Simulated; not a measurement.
System: sum formula H4OBr (charge +1, singlet). It need not be the lowest isomer of its formula. SMILES: Br.[OH3+]
Structure (B3LYP-D3(BJ)/def2-TZVP minimum search):
```xyz
6

Br     0.4288     0.0921     0.5573
H     -0.3846     1.1198     1.1386
O     -1.3865    -0.3487    -1.8715
H     -1.8017    -1.2320    -1.9015
H     -0.9735    -0.1113    -2.7238
H     -0.7556    -0.2089    -1.0455
```
Charge +1, spin multiplicity 1.

Parts of the frozen-core correlation energy in STO-3G (hartree). Frozen orbitals: 15; correlated occupied orbitals by spin: 8 and 8; virtual: 4 and 4. Spin-orbit coupling is left out. No relativistic terms.

```json
[
 {"term": "reference (HF)", "value": "-2620.59255"},
 {"term": "MP2 opposite-spin", "value": "[?]"},
 {"term": "MP2 same-spin", "value": "[?]"},
 {"term": "CCSD correlation", "value": "[?]"},
 {"term": "(T)", "value": "-0.00052"},
 {"term": "FCI minus CCSD(T)", "value": "-0.00013"},
 {"term": "T1 diagnostic", "value": "0.006"},
 {"term": "largest doubles amplitude", "value": "0.105"}
]
```

Problem. What belongs in the gaps?

Solution. 
- MP2 opposite-spin, value: -0.05885
- MP2 same-spin, value: -0.00548
- CCSD correlation, value: -0.08471
